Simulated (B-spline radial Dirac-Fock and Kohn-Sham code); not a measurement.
**Dipole and non-dipole photoemission parameters of Pa 4d3/2**

System: neutral protactinium, configuration 1s2 2s2 2p6 3s2 3p6 3d10 4s2 4p6 4d10 4f14 5s2 5p6 5d10 5f2 6s2 6p6 6d1 7s2; threshold 743.0 eV (tabulated edge). Method: Dirac-Hartree-Slater photoionisation with a Latter tail; cross sections with all multipoles, angular parameters from the dipole term and its interference with E2. Computed with a radial finite-basis atomic code.

```
hν (eV)  σ (kb)       β       γ      δ
    991     211  -0.150  -0.051  0.200
   2150    86.8   1.062  -0.014  0.008
   2380    72.4   1.135  -0.046  0.010
   2410    70.7   1.143  -0.049  0.010
 5414.7    11.8   1.407   0.321  0.063
   6000    9.08   1.412   0.437  0.072
   7950    4.25   1.403   0.815  0.096
   8490    3.54   1.397   0.913  0.103
 9251.7       ?       ?       ?      ?
  10800    1.76   1.359   1.296  0.130
  12000    1.28   1.337   1.472  0.144
```

Question: Give the values at Ga Kα (9251.7 eV).

Answer: σ = 2.77 kb, β = 1.386, γ = 1.046, δ = 0.112.
